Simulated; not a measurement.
One change: `C=N[SiH2][SiH2]O` becomes `C=N[SiH2][AlH][SiH3]`.

PBE0-D4/def2-TZVP geometries, multiplicity 1. Each molecule was computed in one conformer, which needn't be the lowest.

| property | `C=N[SiH2][SiH2]O` |
| --- | --- |
| HOMO–LUMO gap (ωB97M-V/def2-TZVPP) / eV | 10.68 |
| HOMO energy (ωB97M-V/def2-TZVPP) / eV | -9.83 |
| HOMO–LUMO gap (PBE/def2-TZVPP) / eV | 3.75 |
| HOMO–LUMO gap (PBE0/def2-TZVPP) / eV | 6.22 |
| LUMO energy (ωB97M-V/def2-TZVPP) / eV | 0.84 |
| LUMO energy (B3LYP/def2-TZVPP) / eV | -1.53 |

Question: What does the change do to each property? (Estimate.)

Answer: the program gave:
| property | `C=N[SiH2][AlH][SiH3]` | shift |
| --- | --- | --- |
| HOMO–LUMO gap (ωB97M-V/def2-TZVPP) / eV | 8.32 | -2.36 |
| HOMO energy (ωB97M-V/def2-TZVPP) / eV | -9.00 | 0.83 |
| HOMO–LUMO gap (PBE/def2-TZVPP) / eV | 2.65 | -1.10 |
| HOMO–LUMO gap (PBE0/def2-TZVPP) / eV | 4.76 | -1.46 |
| LUMO energy (ωB97M-V/def2-TZVPP) / eV | -0.68 | -1.52 |
| LUMO energy (B3LYP/def2-TZVPP) / eV | -2.51 | -0.98 |

With PBE0 the HOMO rises by 0.41 eV and the LUMO falls by 1.05 eV, so the gap narrows by about 1.46 eV. PBE moves the HOMO by 0.36 eV and ωB97M-V by 0.83 eV.

B3LYP here is the variant with VWN-RPA as its local correlation; programs differ in this.

Positive LUMOs are unbound, so they and the gaps depend on the basis.

Wall-clock times of runs on species here (12 to 13 atoms): PBE0-D4/def2-TZVPP single point (2 runs), 3.6 to 5 s each; B97M-V/def2-TZVPP single point, 11 s; wB97M-V/def2-TZVPP single point (2 runs), 13 to 18 s each; PBE0-D4/def2-TZVP relaxation (2 runs), 84 s to 4 min each; PBE0-D4/def2-TZVP vibrational analysis, 3 min. They ran on 4 threads of Arm Neoverse V1. The hosts were shared with other jobs. The program was a development build.
